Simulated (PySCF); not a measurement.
Species: C₄H₁₃PSi₂.
Structure used (PBE0-D3(BJ)/def2-SVP), in Å, numbered top down from 1:
```xyz
20
C4H13PSi2 angstrom
Si     3.0391   -0.0305   -0.6053
P      2.3828   -1.5991    0.8852
Si     0.2886   -1.9544    0.0845
C     -0.8167   -0.5097    0.5603
C     -0.6273    0.8617   -0.1407
C     -2.1590    1.0154   -0.1783
C     -2.2868   -0.4998    0.0632
H      2.4812   -0.2224   -1.9811
H      2.6053    1.3047   -0.0973
H      4.5310   -0.0569   -0.6805
H      2.9706   -2.6848    0.1627
H      0.2747   -2.1136   -1.4066
H     -0.2037   -3.2277    0.6987
H     -0.7880   -0.3794    1.6553
H     -0.0434    1.6244    0.3954
H     -0.2045    0.7550   -1.1532
H     -2.5275    1.5956    0.6816
H     -2.6092    1.4274   -1.0942
H     -3.0579   -0.8518    0.7647
H     -2.4069   -1.0518   -0.8835
```

Level of theory: core-valence-separated Tamm–Dancoff BHandHLYP/aug-pcX-1 (pcseg-1 on H, def2-SVPD on Si, def2-SVPD on P) in PySCF, non-relativistic, gas phase, PBE0-D3(BJ)/def2-SVP geometry. No empirical shift is added; at this level the pattern usually sits a few eV under experiment.

The lowest roots of each edge with f over 0.003 (five at most, numbered afresh; weaker and dark ones are left out), with transition dipoles (au) in the frame of the coordinates:

```tsv
root	edge	E (eV)	f	μx	μy	μz
1	C	285.49	0.0169	0.0076	0.0006	0.0485
2	C	285.57	0.0113	-0.0235	0.0325	0.0024
3	C	285.66	0.0095	0.0227	0.0287	0.0039
4	C	285.79	0.0100	0.0331	0.0180	-0.0040
5	C	285.82	0.0112	0.0197	0.0347	0.0023
```

Problem. Molecules are fixed in this frame and the field points along (1, 0, −1)/√2. What effective strengths 3 f cos²θ do the roots have (θ between field and μ)?

Solution. root 1 (C4): 0.018, root 2 (C6): 0.007, root 3 (C7): 0.004, root 4 (C5): 0.014, root 5 (C4): 0.003. Root 1 is the strongest. Averaged over all orientations cos²θ is 1/3, which gives f back.

One conformer stands for the species.

The PySCF run behind this (20 atoms in its input) took 89 s of wall time on one thread of Intel Xeon at 2.5 GHz, with a peak memory of 1.3 GiB. The host was shared with other jobs, which can slow a run.
